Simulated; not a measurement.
Program: an electronic-structure code.

input.yaml

```yaml
crystal:
  periodic: [false, false, false]
  atoms:
    - { symbol: Ta, position_ang: [-0.063558, -0.090397, 0.281177] }
    - { symbol: O, position_ang: [1.776983, -0.730158, 0.129567] }
    - { symbol: H, position_ang: [2.184323, -1.123298, 0.925209] }
    - { symbol: Cl, position_ang: [0.297075, -0.377408, 2.65774] }
    - { symbol: O, position_ang: [0.164404, 0.444337, -1.539188] }
    - { symbol: H, position_ang: [0.913969, 0.296125, -2.143477] }
    - { symbol: Cl, position_ang: [-1.951302, 1.31855, 0.648157] }
    - { symbol: Cl, position_ang: [-1.238102, -2.073561, -0.031378] }
    - { symbol: "N", position_ang: [1.005953, 1.973118, 0.75494] }
    - { symbol: H, position_ang: [1.123953, 2.061568, 1.774873] }
    - { symbol: H, position_ang: [0.439792, 2.772225, 0.437976] }
    - { symbol: H, position_ang: [1.938811, 2.038501, 0.324904] }
basis:
  gaussian: { orbitals: def2-SVP }
hamiltonian:
  xc: pbe
neb:
  order_check: false
  images: 3
  f_tol: 0.05
  max_iterations: 8
  climbing: false
  final_atoms:
    - { symbol: Ta, position_ang: [-0.20326286, 0.42196002, 0.42147556] }
    - { symbol: O, position_ang: [2.03766837, -0.35290404, 0.22360823] }
    - { symbol: H, position_ang: [1.8254819, -1.31765407, 0.15513736] }
    - { symbol: Cl, position_ang: [0.38449149, 0.09544613, 2.7287074] }
    - { symbol: O, position_ang: [0.04670112, 0.69355886, -1.43321858] }
    - { symbol: H, position_ang: [0.74359159, 0.64754087, -2.10952899] }
    - { symbol: Cl, position_ang: [-2.47208446, 0.83385039, 0.61873894] }
    - { symbol: Cl, position_ang: [-0.37174529, -2.01164829, 0.16593192] }
    - { symbol: "N", position_ang: [0.57035112, 2.23785737, 0.7201203] }
    - { symbol: H, position_ang: [0.82282576, 2.63380101, 1.6320936] }
    - { symbol: H, position_ang: [0.81897665, 2.88329155, -0.03813176] }
  initial_path: idpp
```

Command:

```bash
$ dft run input.yaml --threads 4 --pin off --max-ram 5120MiB --backend cpu --events-out ev --progress --plain --runs-dir out
```

Problem. Does this input run?

Solution. The input was rejected before any iteration.

```
Error: invalid value for `neb.final_atoms`: lists 11 atoms but crystal.atoms has 12 — the final endpoint must contain the same atoms in the same order
```

The PBE/def2-SVP path search behind this (12 atoms in its input) lasted 0.03 s of wall time on 4 threads of Intel Xeon Platinum 8175M (Skylake/Cascade Lake). The host was shared, and the program was a development build.
